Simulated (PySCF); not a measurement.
## Nuclear quadrupole coupling in Cu(THT)I

Cu(THT)I, C4H8CuIS (singlet state).
Z-matrix (Å and degrees, PBE0-D3(BJ)/def2-SVP geometry), rows numbered from 1:
```
Cu
S   1  2.2213
C   2  1.8526  1   98.58
C   3  1.5258  2  106.25  1  -103.61
C   4  1.5235  3  107.66  2    31.54
C   5  1.5182  4  105.93  3   -49.16
H   3  1.0985  2  108.14  1   134.50
H   3  1.0980  2  107.87  1    16.97
H   4  1.1007  3  110.37  2   154.44
H   4  1.1021  3  109.67  2   -87.53
H   5  1.1038  4  110.43  3    69.26
H   5  1.1009  4  112.20  3  -170.48
H   6  1.0982  2  108.38  1   -44.83
H   6  1.1005  2  107.76  1  -162.59
I   1  2.3967  2  169.06  3    59.83
```

Field gradients from the PBE0/pcSseg-1 (pcSseg-2 on Cu, def2-TZVP on I) density (PySCF, non-relativistic but for the core potentials past Kr), principal values in atomic units, ordered |Vxx| ≤ |Vyy| ≤ |Vzz|:

```tsv
atom	Vxx	Vyy	Vzz
Cu1	0.3222	0.4713	-0.7935
S2	0.3116	2.0005	-2.3121
```

Task: Find the asymmetry η = (Vxx − Vyy)/Vzz and the couplings χ = eQV/h (234.96 MHz × Q in barn × V in au), with Q(63Cu) = −0.22 b, Q(33S) = −0.0678 b.

Result: 
| atom | environment | nucleus | η | χzz (MHz) | χxx (MHz) | χyy (MHz) |
| --- | --- | --- | --- | --- | --- | --- |
| Cu1 | copper bonded to I and S | 63Cu | 0.19 | 41.02 | -16.66 | -24.36 |
| S2 | sulfur bonded to 2 C and Cu | 33S | 0.73 | 36.83 | -4.96 | -31.87 |

The tensor is traceless: Vxx + Vyy + Vzz = 0.

Task: What is Vzz at S2 in SI units (1 au = 9.71736 × 10²¹ V/m²)?

Result: -2.3121 au = -22.468 × 10²¹ V/m².

Task: And the gradient at the other heavy atoms, for which no coupling is worked out here?

Result: 
| atom | environment | Vzz (au) | η |
| --- | --- | --- | --- |
| C3 | carbon bonded to C, S and 2 H | 0.348 | 0.20 |
| C4 | carbon bonded to 2 C and 2 H | 0.102 | 0.61 |
| C5 | carbon bonded to 2 C and 2 H | 0.101 | 0.79 |
| C6 | carbon bonded to C, S and 2 H | 0.337 | 0.14 |

Were the hydrogens deuterons (Q(2H) = 0.00286 b), χzz would run from 185 kHz (H11) to 194 kHz (H12, H7, H9 and H13).

Isolated species at its PBE0-D3(BJ)/def2-SVP geometry, gas phase. Atoms past krypton carry effective core potentials; spin–orbit coupling is left out. The small basis limits the accuracy of the gradients. Field gradients at transition-metal nuclei can change strongly with the functional.

Cost: the PySCF run behind this (15 atoms in its input) took 83 s of wall time on one thread of Intel Xeon Platinum 8488C, with a peak memory of 1.4 GiB. The host was shared with other jobs, which can slow a run.
